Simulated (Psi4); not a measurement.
C4H5 (SMILES [CH]=CC=C), doublet, at a GFN2-xTB geometry. Base run: R2SCAN/STO-3G in Psi4.

Here is a job for Psi4.
```
memory 2 GB

molecule {
0 2
C    -1.45006822   -1.07167082   -0.63158736
C    -0.25920185   -0.56808578   -0.50436756
C     0.13180099    0.47529935    0.45030056
C     1.36582743    0.95156397    0.53475037
H    -2.41592108   -0.96137587   -0.19544851
H     0.55153888   -0.91673113   -1.13669287
H    -0.65429776    0.84357236    1.09483111
H     2.15903411    0.59378581   -0.10123445
H     1.62949575    1.71810851    1.24396860
}

set {
  basis sto-3g
  reference uks
}

energy('r2scan')
print_variables()
```

Each row names what was changed in the base input (with any setting that the change needs).

```csv
change,ΔE vs base (eV),<S^2>,SCF cycles,dipole (D)
base,0.00,0.798,12,0.34
charge = 0; multiplicity = 6,11.09,8.768,8,0.34
charge = 2; multiplicity = 2,23.42,0.777,12,-
charge = 1; multiplicity = 3,7.60,2.029,10,-
charge = -1; multiplicity = 1,…,0.000,9,-
charge = 1; multiplicity = 1,8.01,0.000,10,-
charge = 0; multiplicity = 4,…,…,11,…
```

Question: Fill in the missing entries.

Answer: 
- charge = -1; multiplicity = 1, ΔE vs base (eV): 4.25
- charge = 0; multiplicity = 4, ΔE vs base (eV): 3.60
- charge = 0; multiplicity = 4, <S^2>: 3.763
- charge = 0; multiplicity = 4, dipole (D): 0.26

Open shells are given as the SCF converged; they aren't shown to be the lowest states, and a large step between rows can be another state.

All states are at the same geometry, so the differences are vertical. Another spin state of an ion may lie lower. Anions depend strongly on diffuse functions, and one that lies above the neutral species isn't bound at this level. A row whose <S^2> is well above S(S+1) is a mixture of spin states.
